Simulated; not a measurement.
`[ZnH][S][GaH2]` + NH₃ → `[NH2][ZnH]` + `[SH][GaH2]` at 298.15 K and 1 bar (ligand exchange at a Zn–S bond).

Isolated molecules relaxed with PBE0-D4/def2-TZVP; ΔE leaves out vibrations. CCSD(T)/CBS is the MP2 limit (def2-TZVPP, def2-QZVPP) plus CCSD(T) − MP2 in def2-TZVPP, frozen cores. This one scheme is used for every species. For Ga outer-core shells are correlated without core-valence functions, which leaves a few kJ/mol of doubt a bond. Scalar relativity is left out up to krypton.

```json
{"species": "`[ZnH][S][GaH2]`", "CCSD(T)/CBS energy (Eh)": "-4101.94463", "H − E (kJ/mol)": "75.6", "S (J/(mol·K))": "337.0"}
{"species": "NH₃", "CCSD(T)/CBS energy (Eh)": "-56.50880", "H − E (kJ/mol)": "100.5", "S (J/(mol·K))": "192.4"}
{"species": "`[NH2][ZnH]`", "CCSD(T)/CBS energy (Eh)": "-1834.88092", "H − E (kJ/mol)": "93.2", "S (J/(mol·K))": "261.0"}
{"species": "`[SH][GaH2]`", "CCSD(T)/CBS energy (Eh)": "-2323.53734", "H − E (kJ/mol)": "73.1", "S (J/(mol·K))": "277.9"}
```

H − E and S are ideal-gas, rigid-rotor, harmonic terms from PBE0-D4/def2-TZVP. 1 Eh = 2625.50 kJ/mol, R = 8.31446 J/(mol·K).

By hand: ΔE, ΔH, ΔS and ΔG.

ΔE = (-1834.88092) + (-2323.53734) − (-4101.94463) − (-56.50880) = 0.03517 Eh = 92.3 kJ/mol. Δ(H − E) = 93.2 + 73.1 − 75.6 − 100.5 = -9.8, so ΔH = 82.5 kJ/mol. ΔS = 261.0 + 277.9 − 337.0 − 192.4 = 9.5 J/(mol·K). ΔG = 82.5 − 298.15 × (9.5)/1000 = 79.7 kJ/mol.

By hand: the equilibrium constant, and the temperature at which ΔG would vanish if ΔH and ΔS stayed fixed.

log₁₀ K = −ΔG/(RT ln 10) = -14.0. ΔG = 0 at ΔH/ΔS = 8684 K, far beyond where these terms or the molecules hold.

The number of gas molecules stays the same, so ΔS is small and ΔH decides. A doubt of 5 kJ/mol in ΔE shifts log₁₀ K by 0.9 here. These are equilibria of isolated gas molecules and say nothing of rates. Largest T1 diagnostic: 0.016 (customary marks: 0.02 for closed shells, 0.045 for open ones).

Wall-clock times of runs on species here (4 to 6 atoms): PBE0-D4/def2-TZVPP single point (4 runs), 0.46 to 1.5 s each on 2 to 4 threads; CCSD(T)/def2-TZVPP single point (2 runs), 1.6 to 10 s each on 2 threads; MP2/def2-QZVPP single point, 6.5 s on 2 threads; PBE0-D4/def2-TZVP relaxation (4 runs), 2.4 to 13 s each on 2 to 4 threads; CCSD(T)/def2-QZVPP single point, 10 s on 2 threads; PBE0-D4/def2-TZVP vibrational analysis (4 runs), 7.5 to 37 s each on 2 to 4 threads. They ran on AMD EPYC 7R13 or Intel Xeon 6975P-C (where recorded). Some hosts were shared, so the times are rough. The program was a development build.
